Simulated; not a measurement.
Reactions of `CO[SiH2][SnH3]`.

Program: an electronic-structure code. Geometries: PBE0-D4/def2-TZVP. ΔE: electronic, gas phase. CBS: MP2 limit from def2 TZ/QZ plus the TZ coupled-cluster correction, frozen cores. This one scheme is used for every species. DFT in def2-TZVPP. Elements past krypton have def2 core potentials. For Sn outer-core shells are correlated without core-valence functions, which leaves a few kJ/mol of doubt a bond. Each species was taken in one conformer, which may not be the lowest.

```csv
reaction,CCSD/CBS(def2) (eV),r2SCAN-D4 (eV),PBE0-D4 (eV),B2PLYP (eV)
`CO[SiH2][SnH3]` + CH₃OH → `CO[SiH2]OC` + `[SnH4]`,-0.96,-0.97,-0.85,-1.03
`CO[SiH2][SnH3]` → `C[O][SnH3]` + `[SiH2]`,3.38,3.64,3.60,3.36
`CO[SiH2][SnH3]` → `O[SiH2][CH2][SnH3]`,-0.78,-0.69,-0.65,-0.69
`CO[SiH2][SnH3]` + H–F → `F[SiH2][SnH3]` + CH₃OH,-0.38,-0.40,-0.36,-0.43
`CO[SiH2][SnH3]` + H₂ → `[SiH3][SnH3]` + CH₃OH,0.59,0.64,0.54,0.59
```

Task: Give the CCSD(T)/CBS values in the same order. (Estimate.)

Result: The calculation gave: -0.94, 3.41, -0.80, -0.35, 0.62 eV.

Largest T1 diagnostic: 0.014, for `[SiH2]`.

Wall times of runs on species here (2 to 13 atoms): PBE0-D4/def2-TZVPP single point (11 runs), 0.05 to 4 s each; CCSD(T)/def2-TZVPP single point (11 runs), 0.1 s to 3.4 min each. They ran on 2 to 4 threads of various AMD EPYC, Arm Neoverse and Intel Xeon processors (where recorded). Some hosts were shared with other jobs. The program was a development build.
